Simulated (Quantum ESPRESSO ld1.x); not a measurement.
Values are calculated unless marked as measured or tabulated.
Q: Lr+, 102 electrons, occupied as [Rn] 5f14 7s1 7p1 (not the ground configuration). Level of theory: Dirac Kohn-Sham, PW91, spin-unpolarised, spherical densities, point nucleus; open shells fill j = l - 1/2 first (ld1.x of Quantum ESPRESSO 7.5).

Spin-orbit splittings of the eigenvalues, e(l+1/2) - e(l-1/2), with zeta = 2 splitting/(2l+1) and mean radii in bohr:

| shell | occ. | splitting (eV) | zeta (eV) | <r> j=l-1/2 | <r> j=l+1/2 |
|---|---|---|---|---|---|
| 2p | 6 | ? | ? | 0.03730 | 0.04918 |
| 3p | 6 | 1624 | 1083 | 0.1149 | 0.1361 |
| 3d | 10 | 303.5 | 121.4 | 0.1165 | 0.1225 |
| 4p | 6 | 446.8 | 297.9 | 0.2619 | 0.3018 |
| 4d | 10 | 77.59 | 31.04 | 0.2947 | 0.3059 |
| 4f | 14 | 21.93 | 6.266 | 0.2873 | 0.2926 |
| 5p | 6 | 118.7 | 79.15 | 0.5498 | 0.6330 |
| 5d | 10 | 17.31 | 6.925 | 0.6869 | 0.7148 |
| 5f | 14 | 2.656 | 0.7589 | 0.9744 | 1.009 |
| 6p | 6 | 18.58 | 12.38 | 1.300 | 1.579 |
| 6d | 0 | 0.9343 | 0.3737 | 2.492 | 2.676 |
| 6f | 0 | 0.003944 | 0.001127 | 9.464 | 9.505 |
| 7p | 1 | 1.634 | 1.089 | 3.874 | 4.609 |

Estimate the 2p splitting.

A: 6848 eV (zeta = 4565 eV).

Run time: the calculation behind this took 1.3 s of wall time on one thread (processor not recorded).
